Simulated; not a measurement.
# A basis-limit estimate, worked out

An elementary step of C3H10Si, closed shell (CH₆Si ([CH3][SiH3]) + C₂H₄ (C=C) → C₃H₁₀Si (CCC[SiH3]); Si–C broken or loosened, Si–C, C–C formed or tightened). “Start” and “end” are the PBE0-D4/def2-TZVP structures reached by relaxing down either side of its saddle point, with the molecules still in contact.

Computed with an electronic-structure code (basis: def2-TZVPP and def2-QZVPP); correlated methods freeze the cores.

Energies in eV:

| quantity | end | start |
| --- | --- | --- |
| Hartree–Fock, triple zeta (X = 3) | -11113.47494 | -11112.76454 |
| Hartree–Fock, quadruple zeta (X = 4) | -11113.87997 | -11113.17304 |
| MP2 correlation, X = 3 | -18.14991 | -17.85596 |
| MP2 correlation, X = 4 | -19.29970 | -19.00087 |
| CCSD(T) correlation, X = 3 | -20.49114 | -20.29900 |

Q: Work out the step energy at the basis limit: extrapolate Hartree–Fock as E(X) = E∞ + A exp(−7.88 √X) and the MP2 correlation as E(X) = E∞ + B X^−2.97 (the exponents that Neese and Valeev fitted for def2-TZVPP and QZVPP), then add CCSD(T) − MP2 in triple zeta.

A: Each step is linear, so take the differences first (end − start): Hartree–Fock -0.71040 (X = 3) and -0.70693 (X = 4); MP2 correlation -0.29395 and -0.29883; CCSD(T) correlation -0.19214.
Two points give E∞ = E(4) + w [E(4) − E(3)], with w = 1/(exp(7.88 (2 − √3)) − 1) = 0.1377 for Hartree–Fock and w = 1/((4/3)^2.97 − 1) = 0.7407 for the correlation.
Hartree–Fock: -0.70693 + 0.1377 × 0.00347 = -0.7065 eV.
MP2 correlation: -0.29883 + 0.7407 × (-0.00488) = -0.3024 eV.
CCSD(T) − MP2: -0.19214 − (-0.29395) = 0.1018 eV.
Sum: -0.7065 + (-0.3024) + 0.1018 = -0.9071 eV, or -20.92 kcal/mol. Plain CCSD(T) in triple zeta gives -0.9025 eV, so the larger basis shifts the result by -0.0046 eV.

T1 diagnostic: at most 0.019.

Labels in which every atom is bracketed show which atoms are joined, not bond orders.

For scale, one of the runs: CCSD(T)/def2-TZVPP, 275 basis functions (an equivalent command: `dft run in.yaml --threads 4`). The run took 2.5 min on 4 CPU threads (shared host), with 7.4 GiB of host memory at its peak.
